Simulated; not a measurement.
The gradient vanishes at this geometry of HfF4.

```xyz
5

Hf     0.0000     0.0000    -0.0001
F      1.2444     0.8922    -1.1204
F      0.9252    -1.1944     1.1477
F     -1.2282    -0.9740    -1.0689
F     -0.9414     1.2760     1.0415
```
Charge 0, spin multiplicity 1.

Question: Minimum or saddle, according to PBE0/def2-TZVP with def2 ECPs, restricted as run?

Answer: Minimum. Harmonic wavenumbers (cm⁻¹): 165, 165, 165, 169, 169, 653, 653, 653, 678. Spin–orbit coupling is left out, which matters for heavy atoms.
